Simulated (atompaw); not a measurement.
## Building the PAW (atompaw) potential for nitrogen (PBEsol, scalar-relativistic).

| Item | Value |
| --- | --- |
| Element | N (Z = 7) |
| Generator | atompaw 4.2.0.5 |
| Type | PAW |
| Functional | PBEsol |
| Relativity | scalar-relativistic |
| Frozen core | none |
| Valence charge | 7 |
| Reference configuration | 1s2 2s2 2p3 |
| Partial waves | 1s (bound): rc 0.40 bohr; 2s (bound): rc 1.90 bohr; 2p (bound): rc 1.90 bohr; 2p channel at 2.55 Ry: rc 1.90 bohr; 3d channel at -0.09 Ry: rc 1.90 bohr |
| Local potential | ultrasoft scheme with l = 3 at 0 Ry, radius 1.55 bohr |
| Core correction | none |
| Augmentation charge | besselshape compensation charge, radius 1.45 bohr; PAW radius 1.90 bohr; waves and projectors: custom polynom gramschmidtortho |

What the tests gave:

- Cutoffs needed: over 300 Ry and over 300 Ry (the cutoffs (Ry, on a coarse ladder) from which the occupation-weighted sum of valence levels, in a spherical-Bessel basis at the reference potential, stays within 10 and 1 mRy of its value at 400 Ry)
- Ghost test: no extra level below or beside the all-electron valence levels (s, p, d, f tested) (spherical-Bessel basis up to 400 Ry, 20 bohr box)
- Lowest eigenvalue of the overlap operator: 0.65 (s channel)
- Overlap eigenvalues printed by atompaw (projector basis): 0.915, 2.42, 14.6, 15.1, 46.4
- Share of each valence orbital outside the PAW sphere: 1s 0 %, 2s 15 %, 2p 25 %

Generation and tests took about 1.3 s on one core of a shared server CPU.
